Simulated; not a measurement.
Calculated with an electronic-structure code (gas phase, PBE0-D4/def2-TZVP geometries, no zero-point term in ΔE). CCSD(T)/CBS is the MP2 limit (def2-TZVPP, def2-QZVPP) plus CCSD(T) − MP2 in def2-TZVPP, frozen cores. This one scheme is used for every species. Functionals use def2-TZVPP. For Se outer-core shells are correlated without core-valence functions, which leaves a few kJ/mol of doubt a bond. Scalar relativity is left out up to krypton. Each species was taken in one conformer, which may not be the lowest.

Consider the ligand exchange at the Si–Se bond: `OC[SiH2][SeH]` + NH₃ → `N[SiH2]CO` + H₂Se.

```
             level  ΔE (kJ/mol)  difference from CCSD(T)/CBS
           BLYP-D4          7.6                         -5.8
         r2SCAN-D4          9.8                         -3.6
           PBE0-D4         14.7                          1.3
        r2SCAN0-D4         11.2                         -2.2
      CAM-B3LYP-D4          2.2                        -11.2
          PBE-QIDH         12.7                         -0.7
              BLYP          5.6                         -7.8
            r2SCAN          9.5                         -3.9
             BHLYP          4.9                         -8.5
         CAM-B3LYP          0.4                        -13.0
           LC-ωPBE          7.1                         -6.3
RPA@PBE/def2-TZVPP          7.4                         -6.0
     CCSD/def2-SVP          2.8                        -10.6
     HF/def2-TZVPP          7.4                         -6.0
     HF/def2-QZVPP          7.0                         -6.4
    CCSD/CBS(def2)         12.8                         -0.6
       CCSD(T)/CBS         13.4                            0
```

Largest T1 diagnostic among the species: 0.011.

At CCSD(T), def2-SVP lies −10.4 kJ/mol from the extrapolated value and def2-TZVPP −4.5 kJ/mol. Leaving LDA and LC-ωPBE aside and taking each functional with its dispersion term where it has one, the values, not all of them listed here, spread over 12.8 kJ/mol, from CAM-B3LYP-D4 to HSE06-D4. LDA lies −11.6 kJ/mol from PBE without D4.

CCSD(T)/CBS has its own doubt, a few kJ/mol and more with outer-core shells, so smaller differences from it don't rank the levels.

Wall-clock times of runs on species here (3 to 11 atoms): BLYP-D4/def2-TZVPP single point (4 runs), 0.46 to 3 s each; CAM-B3LYP-D4/def2-TZVPP single point (4 runs), 0.56 to 4.8 s each; B3LYP-D4/def2-TZVPP single point (4 runs), 0.81 to 6.5 s each; CCSD(T)/def2-SVP single point (4 runs), 0.51 to 9.5 s each; MP2/def2-QZVPP single point (2 runs), 22 to 33 s each; PBE0-D4/def2-TZVP vibrational analysis (4 runs), 4.5 s to 4.2 min each. They ran on 2 to 4 threads of AMD EPYC 7R13 or Arm Neoverse V1 (where recorded). Some hosts were shared with other jobs. The program was a development build.
